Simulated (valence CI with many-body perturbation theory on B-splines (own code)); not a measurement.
## Mt94+: E2, M1 decay

Computed by valence CI with perturbative core correlation (CI+MBPT): five valence electrons over a frozen Dirac-Fock core [Ne], a basis of 11 s, 11 p, 10 d, 8 f, 5 g, 2 h functions for each j, with the one-electron correlation potential Σ1, the two-electron term Σ2, the three-electron term Σ3, Breit, model QED; selected CI, second order for the rest, scaled by the run's own slope (own B-spline code, finite nucleus).

The last digits are not significant, and no measured levels were compared; by estimate large intervals hold to a few tenths of a per cent, small ones and those within an open d or f shell to about a per cent. Among the levels kept, up to 3900 cm⁻¹ of a level comes from second order outside the variational space, and about a tenth of that is noise between levels of different J, which matters for small intervals.

Lines 1 to 50 of 63 in falling wavelength, among levels below 482.88 Ry, chosen from the decays that carry over 1 % of a level's rate. Wavelengths and rates use the calculated energies. Electric multipoles are in the length gauge, E1 and E2 with the static RPA response of the core. S is in atomic units (e²a₀⁴ for E2 and M2, e²a₀⁶ for E3), for M1 in squared Bohr magnetons. Weak lines are less certain than strong ones. Lines between different terms over intervals too small for the method are left out, as are lines whose strength nearly cancels.

Levels are named by their leading jj configuration (3d3/2^4 stands for four electrons in 3d with j = 3/2), which in mixed levels can hold well under half, so a name can repeat and another be missing. Letters in brackets count levels of one name in rising energy.

| λ vac (Å) | Upper | Lower | Type | A (s⁻¹) | S (a.u.) |
| --- | --- | --- | --- | --- | --- |
| 25.67 | (3s^2 3p1/2 3p3/2 3d5/2) J=9/2 | (3s^2 3p1/2 3p3/2 3d3/2) J=7/2 | M1 | 6.26e+08 | 3.93e+00 |
| 4.959 | (3s^2 3p3/2^2 3d5/2) J=7/2 | (3s^2 3p1/2 3p3/2 3d5/2) J=7/2 [b] | M1 | 1.15e+10 | 4.15e-01 |
| 4.958 | (3s^2 3p1/2 3p3/2 3d5/2) J=7/2 [a] | (3s^2 3p1/2^2 3d5/2) J=5/2 | M1 | 7.61e+10 | 2.75e+00 |
| 4.958 | (3s^2 3p1/2 3p3/2 3d5/2) J=7/2 [a] | (3s^2 3p1/2^2 3d5/2) J=5/2 | E2 | 1.28e+09 | 2.73e-05 |
| 4.956 | (3s^2 3p3/2^2 3d5/2) J=9/2 | (3s^2 3p1/2 3p3/2 3d5/2) J=7/2 [b] | M1 | 3.76e+10 | 1.70e+00 |
| 4.941 | (3s^2 3p3/2^2 3d5/2) J=9/2 | (3s^2 3p1/2 3p3/2 3d5/2) J=5/2 [b] | E2 | 4.55e+09 | 1.20e-04 |
| 4.922 | (3s^2 3p1/2 3p3/2 3d5/2) J=9/2 | (3s^2 3p1/2^2 3d5/2) J=5/2 | E2 | 9.68e+09 | 2.50e-04 |
| 4.915 | (3s^2 3p1/2 3p3/2 3d3/2) J=5/2 [a] | (3s^2 3p1/2^2 3d3/2) J=3/2 | M1 | 4.29e+10 | 1.13e+00 |
| 4.915 | (3s^2 3p1/2 3p3/2 3d3/2) J=5/2 [a] | (3s^2 3p1/2^2 3d3/2) J=3/2 | E2 | 4.67e+09 | 7.17e-05 |
| 4.913 | (3s^2 3p1/2 3p3/2 3d5/2) J=3/2 [a] | (3s^2 3p1/2^2 3d5/2) J=5/2 | M1 | 4.52e+10 | 7.95e-01 |
| 4.902 | (3s^2 3p1/2 3p3/2 3d5/2) J=5/2 [a] | (3s^2 3p1/2^2 3d5/2) J=5/2 | M1 | 4.81e+10 | 1.26e+00 |
| 4.899 | (3s^2 3p3/2^2 3d5/2) J=7/2 | (3s^2 3p1/2 3p3/2 3d5/2) J=5/2 [a] | M1 | 6.29e+10 | 2.19e+00 |
| 4.897 | (3s^2 3p1/2 3p3/2^2) J=3/2 | (3s^2 3p1/2^2 3p3/2) J=3/2 | M1 | 1.30e+11 | 2.27e+00 |
| 4.897 | (3s^2 3p1/2 3p3/2^2) J=3/2 | (3s^2 3p1/2^2 3p3/2) J=3/2 | E2 | 5.17e+09 | 5.21e-05 |
| 4.894 | (3s^2 3p3/2^2 3d5/2) J=5/2 [a] | (3s^2 3p1/2 3p3/2 3d5/2) J=1/2 | E2 | 4.79e+09 | 7.21e-05 |
| 4.893 | (3s^2 3p1/2 3p3/2 3d3/2) J=1/2 [b] | (3s^2 3p1/2^2 3d3/2) J=3/2 | M1 | 5.08e+10 | 4.41e-01 |
| 4.888 | (3s^2 3p3/2^2 3d5/2) J=5/2 [a] | (3s^2 3p1/2 3p3/2 3d5/2) J=3/2 [b] | M1 | 4.72e+10 | 1.23e+00 |
| 4.888 | (3s^2 3p3/2^2 3d5/2) J=5/2 [a] | (3s^2 3p1/2 3p3/2 3d5/2) J=3/2 [b] | E2 | 4.85e+09 | 7.26e-05 |
| 4.888 | (3s^2 3p3/2^2 3d5/2) J=7/2 | (3s^2 3p1/2 3p3/2 3d5/2) J=3/2 [a] | E2 | 6.78e+09 | 1.35e-04 |
| 4.884 | (3s^2 3p3/2^3) J=3/2 | (3s^2 3p1/2 3p3/2^2) J=1/2 | M1 | 3.26e+10 | 5.63e-01 |
| 4.884 | (3s^2 3p3/2^3) J=3/2 | (3s^2 3p1/2 3p3/2^2) J=1/2 | E2 | 6.45e+09 | 6.40e-05 |
| 4.881 | (3s^2 3p1/2 3p3/2 3d3/2) J=7/2 | (3s^2 3p1/2^2 3d3/2) J=3/2 | E2 | 1.09e+10 | 2.15e-04 |
| 4.878 | (3s^2 3p3/2^2 3d5/2) J=7/2 | (3s^2 3p1/2 3p3/2 3d5/2) J=9/2 | M1 | 1.53e+10 | 5.25e-01 |
| 4.878 | (3s^2 3p3/2^2 3d5/2) J=7/2 | (3s^2 3p1/2 3p3/2 3d5/2) J=9/2 | E2 | 8.61e+09 | 1.70e-04 |
| 4.875 | (3s^2 3p3/2^2 3d5/2) J=9/2 | (3s^2 3p1/2 3p3/2 3d5/2) J=9/2 | M1 | 5.38e+10 | 2.31e+00 |
| 4.875 | (3s^2 3p3/2^2 3d5/2) J=9/2 | (3s^2 3p1/2 3p3/2 3d5/2) J=9/2 | E2 | 9.62e+09 | 2.37e-04 |
| 4.867 | (3s^2 3p1/2 3p3/2^2) J=5/2 | (3s^2 3p1/2^2 3p3/2) J=3/2 | M1 | 2.18e+10 | 5.58e-01 |
| 4.867 | (3s^2 3p1/2 3p3/2^2) J=5/2 | (3s^2 3p1/2^2 3p3/2) J=3/2 | E2 | 1.83e+10 | 2.68e-04 |
| 4.858 | (3s^2 3p3/2^2 3d5/2) J=1/2 | (3s^2 3p1/2 3p3/2 3d5/2) J=5/2 [a] | E2 | 2.13e+10 | 1.03e-04 |
| 4.847 | (3s^2 3p3/2^2 3d5/2) J=1/2 | (3s^2 3p1/2 3p3/2 3d5/2) J=3/2 [a] | M1 | 1.18e+11 | 9.94e-01 |
| 4.844 | (3s^2 3p3/2^2 3d5/2) J=7/2 | (3s^2 3p1/2 3p3/2 3d5/2) J=7/2 [a] | M1 | 4.17e+10 | 1.41e+00 |
| 4.841 | (3s^2 3p3/2^2 3d5/2) J=9/2 | (3s^2 3p1/2 3p3/2 3d5/2) J=7/2 [a] | M1 | 4.08e+10 | 1.71e+00 |
| 4.841 | (3s^2 3p3/2^2 3d5/2) J=9/2 | (3s^2 3p1/2 3p3/2 3d5/2) J=7/2 [a] | E2 | 8.02e+09 | 1.90e-04 |
| 4.833 | (3s^2 3p3/2^3) J=3/2 | (3s^2 3p1/2 3p3/2^2) J=5/2 | M1 | 3.36e+10 | 5.63e-01 |
| 4.833 | (3s^2 3p3/2^3) J=3/2 | (3s^2 3p1/2 3p3/2^2) J=5/2 | E2 | 2.83e+10 | 2.66e-04 |
| 4.817 | (3s^2 3p3/2^2 3d5/2) J=3/2 | (3s^2 3p1/2 3p3/2 3d5/2) J=5/2 [b] | M1 | 5.94e+10 | 9.85e-01 |
| 4.816 | (3s^2 3p1/2 3p3/2^2) J=1/2 | (3s^2 3p1/2^2 3p3/2) J=3/2 | M1 | 6.73e+10 | 5.58e-01 |
| 4.816 | (3s^2 3p1/2 3p3/2^2) J=1/2 | (3s^2 3p1/2^2 3p3/2) J=3/2 | E2 | 1.36e+10 | 6.30e-05 |
| 4.814 | (3s^2 3p1/2 3p3/2 3d5/2) J=3/2 [b] | (3s^2 3p1/2^2 3d5/2) J=5/2 | M1 | 4.24e+10 | 7.01e-01 |
| 4.803 | (3s^2 3p3/2^3) J=3/2 | (3s^2 3p1/2 3p3/2^2) J=3/2 | M1 | 1.35e+11 | 2.21e+00 |
| 4.801 | (3s^2 3p3/2^2 3d5/2) J=5/2 [a] | (3s^2 3p1/2 3p3/2 3d5/2) J=5/2 [a] | M1 | 8.63e+09 | 2.12e-01 |
| 4.790 | (3s^2 3p3/2^2 3d5/2) J=5/2 [a] | (3s^2 3p1/2 3p3/2 3d5/2) J=3/2 [a] | M1 | 1.04e+10 | 2.54e-01 |
| 4.781 | (3s^2 3p3/2^2 3d5/2) J=5/2 [a] | (3s^2 3p1/2 3p3/2 3d5/2) J=9/2 | E2 | 1.29e+10 | 1.72e-04 |
| 4.748 | (3s^2 3p3/2^2 3d5/2) J=5/2 [a] | (3s^2 3p1/2 3p3/2 3d5/2) J=7/2 [a] | M1 | 6.99e+10 | 1.66e+00 |
| 3.828 | (3s 3p1/2^2 3p3/2 3d3/2) J=5/2 [a] | (3s^2 3p1/2^2 3p3/2) J=3/2 | E2 | 1.68e+10 | 7.39e-05 |
| 3.814 | (3s 3p1/2^2 3d3/2^2) J=3/2 | (3s^2 3p1/2^2 3d3/2) J=3/2 | E2 | 1.47e+10 | 4.24e-05 |
| 3.806 | (3s 3p1/2^2 3p3/2 3d3/2) J=7/2 | (3s^2 3p1/2^2 3p3/2) J=3/2 | E2 | 2.72e+10 | 1.55e-04 |
| 3.794 | (3s 3p1/2^2 3d3/2^2) J=5/2 | (3s^2 3p1/2^2 3d3/2) J=3/2 | E2 | 5.53e+10 | 2.33e-04 |
| 3.790 | (3s 3p1/2^2 3d3/2 3d5/2) J=9/2 | (3s^2 3p1/2^2 3d5/2) J=5/2 | E2 | 3.23e+10 | 2.25e-04 |
| 3.782 | (3s 3p1/2^2 3d3/2 3d5/2) J=5/2 [b] | (3s^2 3p1/2^2 3d5/2) J=5/2 | E2 | 3.32e+10 | 1.38e-04 |

The calculation behind this took 2.1 min on one thread of Intel Xeon Platinum 8488C (Sapphire Rapids). The host was shared with other jobs, which can slow a run.
